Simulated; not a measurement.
The numbers below are computed, except where a source is named.
Bk II, configuration [Rn] 5f9 7s1.

Level of theory: scalar-relativistic Kohn-Sham, BP86, spin-unpolarised, spherical densities, point nucleus (a radial shooting solver on a logarithmic mesh with Libxc functionals).

Energy parts (hartree):
| part | energy |
|---|---|
| total | -32080.2448 |
| kinetic | 38751.1309 |
| electron-nucleus | -82130.0262 |
| Hartree | 11821.7057 |
| exchange-correlation | -523.0552 |

Orbitals (lengths in bohr, moments of r in powers of bohr; <r^-3> diverges for s and p1/2):
\begin{tabular}{lrrrr}
orbital & occ. & eigenvalue (hartree) & <r^4> & <r^-3> \\ \hline
1s & 2 & -4865.311 & 1.460e-07 & - \\
2s & 2 & -928.7356 & 0.00001947 & - \\
2p & 6 & -755.1188 & 0.00001886 & 59790 \\
3s & 2 & -238.5829 & 0.0006854 & - \\
3p & 6 & -191.0389 & 0.0008567 & 14810 \\
3d & 10 & -153.4099 & 0.0006666 & 1561 \\
4s & 2 & -62.80132 & 0.01348 & - \\
4p & 6 & -47.32374 & 0.01932 & 4005 \\
4d & 10 & -33.00500 & 0.02388 & 388.9 \\
4f & 14 & -18.25308 & 0.02527 & 88.87 \\
5s & 2 & -14.42136 & 0.2269 & - \\
5p & 6 & -9.51870 & 0.3823 & 1005 \\
5d & 10 & -4.70460 & 0.7546 & 81.15 \\
6s & 2 & -2.24810 & 5.623 & - \\
6p & 6 & -1.11834 & 15.60 & 149.3 \\
5f & 9 & -0.37572 & 9.220 & 8.795 \\
7s & 1 & -0.34682 & 314.4 & - \\
\end{tabular}

The highest occupied level is 7s at -9.437 eV. For comparison, the ionisation energy in NIST's Atomic Spectra Database is 11.9 eV (semi-empirical). In exact Kohn-Sham theory the highest level is minus the ionisation energy, but local and semilocal functionals leave it too shallow, through self-interaction and a potential that decays too fast; potentials with the right tail come closer.

Beside tabulated values, note that spin-unpolarised runs miss the spin-polarisation part of the exchange energy of open shells, and scalar-relativistic runs lack spin-orbit coupling.

Cost: the calculation behind this took 0.23 s of wall time on one thread (processor not recorded).
